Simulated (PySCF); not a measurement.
# Two-component Hartree-Fock for Am⁶⁸⁺ (americium, charge +68)

Start: [Ar] 3d9; 3d3/2 filled at m_j = -3/2, -1/2, +1/2, +3/2; 3d5/2 filled at m_j = -3/2, -1/2, +1/2, +3/2, +5/2. Calculated with PySCF 2.14 in an even-tempered Gaussian basis (15 s from 24 bohr⁻², ratio 2.8; 13 p from 31 bohr⁻², ratio 2.8; 8 d from 31 bohr⁻², ratio 2.8; 3 f from 110 bohr⁻², ratio 3): generalised Hartree-Fock with the X2C-1e Hamiltonian and a Gaussian nucleus; one run each with spin-orbit coupling (SO) switched off, then screened by Boettger's factors.

```json
{"spinor shell": "1s1/2", "electrons": "2", "ε, spin-free (eV)": "-130495.7", "ε, screened SO (eV)": "-130402.1", "weight of nominal j (screened SO)": "1.000", "rms radius, screened SO (bohr)": "0.0145"}
{"spinor shell": "2s1/2", "electrons": "2", "ε, spin-free (eV)": "-28567.6", "ε, screened SO (eV)": "-28538.3", "weight of nominal j (screened SO)": "1.000", "rms radius, screened SO (bohr)": "0.0588"}
{"spinor shell": "2p1/2", "electrons": "2", "ε, spin-free (eV)": "-24356.2", "ε, screened SO (eV)": "-27718.2", "weight of nominal j (screened SO)": "1.000", "rms radius, screened SO (bohr)": "0.0490"}
{"spinor shell": "2p3/2", "electrons": "4", "ε, spin-free (eV)": "-24356.2", "ε, screened SO (eV)": "-23190.4", "weight of nominal j (screened SO)": "1.000", "rms radius, screened SO (bohr)": "0.0589"}
{"spinor shell": "3s1/2", "electrons": "2", "ε, spin-free (eV)": "-10465.8", "ε, screened SO (eV)": "-10457.4", "weight of nominal j (screened SO)": "1.000", "rms radius, screened SO (bohr)": "0.147"}
{"spinor shell": "3p1/2", "electrons": "2", "ε, spin-free (eV)": "-9268.0", "ε, screened SO (eV)": "-10104.3", "weight of nominal j (screened SO)": "1.000", "rms radius, screened SO (bohr)": "0.139"}
{"spinor shell": "3p3/2", "electrons": "4", "ε, spin-free (eV)": "-9268.0", "ε, screened SO (eV)": "-8968.8", "weight of nominal j (screened SO)": "1.000", "rms radius, screened SO (bohr)": "0.158"}
{"spinor shell": "3d3/2", "electrons": "4", "ε, spin-free (eV)": "-8323.6", "ε, screened SO (eV)": "-8459.7", "weight of nominal j (screened SO)": "0.999", "rms radius, screened SO (bohr)": "0.135"}
{"spinor shell": "3d5/2", "electrons": "5", "ε, spin-free (eV)": "-8323.6", "ε, screened SO (eV)": "-8230.0", "weight of nominal j (screened SO)": "0.999", "rms radius, screened SO (bohr)": "0.140"}
```

| quantity | spin-free | screened SO |
| --- | --- | --- |
| E (hartree) | -25936.98307 | -26041.35622 |
| M_J | 5/2 | 5/2 |
| ⟨J²⟩ | 8.750 | 8.750 |
| ⟨L²⟩ | 6.000 | 6.197 |
| ⟨S²⟩ | 0.750 | 0.947 |

Each row is a mean over spinors that exchange with the open shell spreads.

Breit and QED terms are absent; they matter most for the inner s and p1/2 levels.

Densities and radii are taken from the X2C orbitals without a picture-change correction, which distorts them close to the nucleus.

Without spin-orbit coupling the j labels of p, d and f shells carry no meaning; the spin-free column gives the mean over the occupied spinors of each nl shell.

Timing: the PySCF run behind this took 6.5 s (wall time) on one thread of Arm Neoverse N1. The host was shared with other jobs, which can slow a run. Work shared with other runs, such as the integrals, isn't counted.
